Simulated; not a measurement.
Hs2+, 106 electrons, occupied as [Rn] 5f14 6d5.5 7s0.5 (fractional occupations, a model configuration).

Method: scalar-relativistic Kohn-Sham, BLYP, spin-unpolarised, spherical densities, point nucleus; computed with a radial shooting solver on a logarithmic mesh with Libxc functionals.

Energy parts (eV):
part                       energy
total                 -1159899.68
kinetic                1509601.54
electron-nucleus      -3067606.00
Hartree                 415486.44
exchange-correlation    -17381.66

Orbitals (lengths in bohr, moments of r in powers of bohr; <r^-3> diverges for s and p1/2; r(max) is where P^2 peaks; r(90%) holds 90 % of the orbital's charge):
orbital  occ.  eigenvalue (eV)       <r^4>  <r^-3>  r(90%)    r(max)
1s          2        -175193.3   7.693e-08       -  0.0198  0.005744
2s          2        -35051.32   9.619e-06       -  0.0693   0.03662
2p          6        -26843.67  0.00001108   97710  0.0717   0.03347
3s          2        -9300.735   0.0003417       -   0.169    0.1055
3p          6        -7102.832   0.0004874   25320   0.185    0.1133
3d         10        -5696.534   0.0003891    2337   0.175   0.09360
4s          2        -2608.513    0.006449       -   0.349    0.2340
4p          6        -1898.007     0.01019    7224   0.392    0.2598
4d         10        -1362.375     0.01241   625.4   0.413    0.2624
4f         14        -849.7441     0.01163   146.3   0.408    0.2219
5s          2        -660.6342     0.09670       -   0.683    0.4691
5p          6        -427.4821      0.1748    1999   0.793    0.5347
5d         10        -236.2981      0.3120   150.0   0.919    0.5903
6s          2        -123.8650       1.910       -    1.44    0.9493
6p          6         -65.2712       5.111   356.3    1.85     1.160
5f         14         -61.0683       1.010   23.38    1.23    0.6696
7s        0.5         -23.5244       72.23       -    3.60     2.236
6d        5.5         -22.2606       29.59   13.99    2.88     1.567

The highest occupied level is 6d at -22.261 eV. The density falls to 0.001 e/bohr^3 at r = 3.96 bohr. Summed over all electrons, <r^2> = 61.01 bohr^2, which gives a Langevin (diamagnetic) susceptibility term of -48.3 x 10^-6 cm^3/mol.

Timing: the run behind this needed 0.15 s (wall time) on one thread (processor not recorded).
